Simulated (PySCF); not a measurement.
PySCF was given this input:
```python
from pyscf import gto, scf, dft

mol = gto.Mole()
mol.atom = '''
    C     0.25209438    0.38514971    1.24640713
    Si    1.34551195   -0.26633688   -0.18984983
    C    -0.25362570   -0.39526463   -1.24292497
    Si   -1.34479007    0.27110514    0.18820832
    H     0.49999714    1.38792267    1.58498194
    H     0.25076462   -0.24475418    2.13240670
    H     2.32827527    0.69774529   -0.69174618
    H     2.00712496   -1.54626746    0.07700294
    H    -0.25648887    0.22053274   -2.13870826
    H    -0.50035246   -1.40385890   -1.56485572
    H    -1.98651303    1.55971117   -0.08540501
    H    -2.34372596   -0.67709734    0.68841186
'''
mol.basis = 'sto-3g'
mol.verbose = 4
mol.build()

mf = dft.RKS(mol)
mf.xc = 'hse06'
mf.kernel()
```

Task: Estimate the HOMO-LUMO gap that HSE06/STO-3G run with PySCF returns for this input.

Result: 11.54 eV

Task: Give the number of basis functions at the level HSE06/STO-3G.

Result: 36

Task: What is the computed nuclear repulsion energy (HSE06/STO-3G)?

Result: 217.2203 Eh

Task: What dipole moment does HSE06/STO-3G give?

Result: 0.00 D

Task: What is the computed HOMO energy (HSE06/STO-3G)?

Result: -5.31 eV
